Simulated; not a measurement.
Trial structure: Si(Me)Cl3, multiplicity 3.

```xyz
8

C     -1.0636    -0.2069     0.0251
Si     0.8088     0.1578    -0.0136
Cl     1.7384    -1.0228    -1.4326
Cl     1.1263     2.1229    -0.5156
Cl     1.6804    -0.2351     1.7899
H     -1.2115    -1.2325     0.2919
H     -1.5540     0.3939     0.7470
H     -1.5248     0.0227    -0.8922
```
Charge 0, spin multiplicity 3.

**Question.** Describe the outcome of relaxing it with PBE0/def2-TZVP, unrestricted.

**Answer.** After 31 energy evaluations the energy has fallen by 80.6 kcal/mol and it ends as separated CH3 + Cl3Si (closest contact Cl5···H6 3.9 Å), SMILES Cl[Si](Cl)Cl.[CH3]. Against the intended bonding: No longer counted as bonds: C1–Si2 (1.91 → 4.23 Å). The end point (C3v): very flat minimum (lowest mode 6 cm⁻¹; its symmetry is not resolved).

Final geometry:
```xyz
8

C     -1.8294    -0.3505     0.0588
Si     2.3245     0.4453    -0.0742
Cl     1.8729    -0.9951    -1.4513
Cl     1.2990     2.1589    -0.5058
Cl     1.8235    -0.2067     1.7963
H     -1.6156    -1.3778     0.3147
H     -1.9542     0.3860     0.8389
H     -1.9207    -0.0601    -0.9775
```

At this level the state lies 92.1 kcal/mol above the end found at multiplicity 1. At the end point <S²> = 2.01. Which piece holds the spin is not read from the run. Distances between the pieces and their soft modes are only loosely converged. Bonds are judged by distance (1.2 times the sum of covalent radii, 1.32 for bridging hydrogen, 1.5 where pieces are held stiffly; atoms across a flat four-ring of two O, N, S or halogen bridges, and doubly bridged s-block atoms, are not joined).
